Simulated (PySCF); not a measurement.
Compound: C7H13NSi.
Structure used (PBE0-D3(BJ)/def2-SVP), in Å, numbered top down from 1:
```
atom  x, y, z in Å
C1     0.3900   -1.7314    0.8370
C2     0.9192   -0.5863    0.3761
Si3   -0.2807    0.7770   -0.1143
N4    -1.9078    0.2119    0.2113
C5    -2.8443    0.2086   -0.6406
C6    -4.2239   -0.2762   -0.3400
C7     2.3892   -0.4191    0.2525
C8     3.0118    0.5038   -0.7661
C9     3.0720    0.8588    0.6826
H10    1.0266   -2.5774    1.1247
H11   -0.6901   -1.8566    0.9530
H12   -0.0567    2.0171    0.6904
H13   -0.1187    1.1430   -1.5650
H14   -2.6994    0.5710   -1.6858
H15   -4.9565    0.5285   -0.5187
H16   -4.2927   -0.6157    0.7018
H17   -4.4934   -1.1009   -1.0207
H18    2.9515   -1.3369    0.4585
H19    2.3450    1.0789   -1.4146
H20    3.9248    0.1647   -1.2620
H21    2.4417    1.6760    1.0436
H22    4.0262    0.7659    1.2075
```

NICS = −σ at a ghost point: NICS(0) at the centroid of the ring atoms, NICS(1) 1 Å to either side along the normal of their mean plane, zz for the tensor component along that normal. Level: GIAO PBE0/pcSseg-1 (PySCF, non-relativistic, gas phase) on the PBE0-D3(BJ)/def2-SVP geometry, one conformer.

Ring bond lengths (Å), with Mayer bond orders in brackets: C7–C8 1.509 (0.94), C8–C9 1.493 (0.97), C9–C7 1.511 (0.93).

Q: What do the NICS probes read (ppm)?

A: 
```csv
ring,type,NICS(0),"NICS(1), two faces","NICS(1)zz, two faces",rms pucker (Å),"centre to ring atoms, mean (Å)"
C7–C8–C9,3-membered carbocycle; formal bonds all single,-41.8,-7.6 / -8.2,-24.0 / -23.7,0.00,0.87
```

Q: What can be read from them?

A: 
- C7–C8–C9: mean NICS(1)zz -23.8 ppm, shielded. C7, C8, C9 have four or more neighbours, and the NICS criterion for π rings isn't applied. NICS(0) lies 34 ppm below the mean NICS(1).

Q: How shielded are the nuclei of the rings and their hydrogens (means over atoms taken as equivalent)?

A: 
| atoms | environment | σ isotropic (ppm) | principal values of the symmetric part, first atom (ppm) |
| --- | --- | --- | --- |
| C7 | allylic carbon | 160.9 | 123.6, 140.2, 218.8 |
| C8 (×2) | three-membered-ring carbon | 176.2 | 149.9, 172.7, 207.3 |
| H18 | methine hydrogen | 29.76 | 23.3, 28.1, 37.9 |
| H19 (×2) | methylene hydrogen | 30.52 | 24.0, 28.7, 38.7 |
| H20 (×2) | methylene hydrogen | 30.55 | 24.8, 26.5, 40.5 |

Q: How do the values depend on the level or the medium?

A: 
```csv
level,"NICS(0), C7–C8–C9","mean NICS(1)zz, C7–C8–C9"
"PBE0/pcSseg-1, gas",-41.8,-23.8
"wB97X-D/pcSseg-1, gas",-41.8,-23.9
"PBE0/pcSseg-1, IEF-PCM acetonitrile",-42.3,-24.0
"PBE0/pcSseg-1, IEF-PCM tetrahydrofuran",-42.2,-24.0
```

The geometry is the same throughout; the continuum's cavity takes Bondi-type radii × 1.2.

Wall time of the runs with 22 atoms in the input: PBE0/pcSseg-1 NMR shielding (3 runs), 83 to 92 s each; wB97X-D/pcSseg-1 NMR shielding, 1.8 min. They ran on one thread of Arm Neoverse N1. The times give a sense of scale, and aren't a controlled comparison. The machines were shared with other jobs.
